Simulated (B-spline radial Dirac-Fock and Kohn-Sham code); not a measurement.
X-ray lines that fill the 3d3/2 vacancy in Ac⁷⁺

System: the Ac⁷⁺ ion in the configuration [Xe] 4f14 5d10 6s2 6p2.

Input of the calculation (task.json; shells as n, l, electrons):

```json
{"items": [{
  "Z": 89,
  "q": 7,
  "cfg": [[1, 0, 2], [2, 0, 2], [2, 1, 6], [3, 0, 2], [3, 1, 6], [3, 2, 10], [4, 0, 2], [4, 1, 6], [4, 2, 10], [4, 3, 14], [5, 0, 2], [5, 1, 6], [5, 2, 10], [6, 0, 2], [6, 1, 2]],
  "A": 227,
  "rrms": 5.6697,
  "do": ["binding", "quiet", "decay"],
  "holes": ["K", "L1", "L2", "L3", "M1", "M2", "M3", "M4", "M5", "N1", "N2", "N3", "N4", "N5", "N6", "N7"]
}]}
```

Launch: `python xray_run.py task.json out`

These are calculated numbers from a B-spline atomic structure program; the model is independent-particle radiative and Coulomb Auger rates from relativistic LDA hole-state orbitals, with Dirac-Fock energies.

```
       line  multipole  energy (eV)  rate (s⁻¹)  share (%)
Mζ2 (M4-N2)         E1       2251.2    8.59e+12       3.96
      M4-N3         E1       2442.5    8.00e+11      0.369
 Mβ (M4-N6)         E1       3055.7    2.05e+14       94.6
      M4-O2         E1       3156.0    1.92e+12      0.885
      M4-O3         E1       3198.8    1.80e+11     0.0830
      M4-P2         E1       3361.8    1.42e+11     0.0655
```

The listed lines hold 100.0 % of the radiative rate. The radiative width is 0.143 eV in the length form and 0.144 eV in the velocity form; the two differ because the transition energies are not eigenvalue differences of the potential that gave the orbitals.
